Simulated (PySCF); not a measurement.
The numbers are results of PySCF 2.14.0 with B3LYP-D3(BJ)/def2-TZVP // PBE0-D3(BJ)/def2-SVP, not measurements. Gas-phase values, no solvent. One relaxed conformer stands for a flexible species; it need not be the lowest. B3LYP has the VWN-RPA correlation part, as in Gaussian. Excitations are Tamm–Dancoff values on a coarser integration grid. The basis has no diffuse functions, so Rydberg states are missing or too high.

Reference species: [Ga(CH3)3(H2O)] (neutral, multiplicity 1).

```yaml
S1 excitation (TDA): 5.35 eV
T1 excitation (TDA): 5.25 eV
```

Changed species: [Ga(CH3)3(NH3)] (adduct with NH3; the reference has adduct with H2O).

Task: Give the shifts of the S1 excitation (TDA) and T1 excitation (TDA).

Result: the S1 excitation (TDA) falls by 0.03 eV, to 5.32 eV; the T1 excitation (TDA) hardly moves.
